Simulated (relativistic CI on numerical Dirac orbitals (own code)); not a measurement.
Pa¹²⁺: q coefficients and field-shift factors

Calculated at this level of theory: Dirac-Coulomb-Breit CI, KLI orbitals optimised for each configuration, derivatives by finite differences, unscaled Slater integrals, QED left out (own radial code, finite nucleus).

CI space (outside the closed core [Xe] 4f14): 5d10 6s, 5d10 6p, 5d10 5f, 5d10 6d, 5d9 6s 5f, 5d10 6f, 5d9 6s2, 5d8 6s 6p2. Levels of other configurations are missing.

With x = (α/α₀)² − 1 an excitation energy changes as ω = ω₀ + qx; K = 2q/ω₀ is the relative enhancement. Terms are leading LS components, so labels can repeat. The field-shift factor is F = δν/δ⟨r²⟩ for the transition from the lowest level.

Lowest level 5d10 6s 2S_1/2.

```
             Level  ω₀ (cm⁻¹)  q (cm⁻¹)        K  F (GHz/fm²)
   5d10 6p 2P°_1/2     171620     42280    0.493         -634
   5d10 6p 2P°_3/2     280262    195800      1.4         -704
   5d10 5f 2F°_5/2     287926    249600     1.73         -721
   5d10 5f 2F°_7/2     295198    255000     1.73         -718
    5d9 6s2 2D_5/2     532016   -256400   -0.964          729
    5d10 6d 2D_3/2     537948    202300    0.752         -692
    5d10 6d 2D_5/2     557032    201100    0.722         -637
    5d9 6s2 2D_3/2     596243   -215000   -0.721          793
 5d9 6s 5f 4P°_1/2     768801    -22740  -0.0592         61.4
 5d9 6s 5f 4P°_3/2     776049    -19590  -0.0505         61.7
 5d9 6s 5f 4P°_5/2     788822    -15980  -0.0405         63.1
 5d9 6s 5f 2P°_1/2     789978    -14900  -0.0377         37.8
5d9 6s 5f 4H°_13/2     793795    -18660   -0.047         65.4
```

At this charge transitions that keep the count of f electrons are usually good to a few per cent. Levels and lines within the n = 5 or 6 shells can be off by up to 10 % or somewhat more, and those that change n by about 2 %, since core polarisation is missing. Levels that differ in their count of f electrons can be misplaced by several ten thousand cm⁻¹, since the correlation energy of f electrons is missing or only estimated; rates across such gaps can be off by orders of magnitude.
